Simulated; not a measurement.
## Worked example: C3H4BrF + CH2BrF → C3H5F + CHBr2F

Species: C3H4BrF `FC/C=C\Br`, singlet; CH2BrF (bromofluoromethane) `FCBr`, singlet; C3H5F (allyl fluoride) `C=CCF`, singlet; CHBr2F (dibromofluoromethane) `FC(Br)Br`, singlet. The partners trade Br for H; both sit on C, so the bond types are kept.

Shapes, held fixed at every level: PBE0-D4/def2-TZVP. Flexible molecules stand in one conformer, not always the lowest. Programs: an electronic-structure code. Electronic energies: no zero-point or thermal term.

At CCSD(T)/def2-TZVPP; 1 Eh = 2625.50 kJ/mol:

```
species   energy (Eh)
C3H4BrF  -2788.923846
 CH2BrF  -2711.672087
  C3H5F   -216.815539
 CHBr2F  -5283.774106
```

**Question.** Work out ΔE of the reaction at this level.

**Answer.** 
1. Products less reactants: (-216.815539) + (-5283.774106) − [(-2788.923846) + (-2711.672087)] = 0.006288 Eh = +16.5 kJ/mol.

Other levels give +13.8 (PBE-D4/def2-TZVPP) to +20.9 kJ/mol (HF/def2-TZVPP). No measured value is set beside it here. Relativity is left out for Br. Outer-core shells of Br are correlated in most correlated rows, in sets that cover them unevenly.

Run times: 23 timed runs behind this (inputs of 5 to 9 atoms) took 0.8 s to 3.1 min of wall time each (median 4.2 s), on 1 to 4 threads of various AMD EPYC and Arm Neoverse processors (where recorded). Some hosts were shared, and the program was a development build.
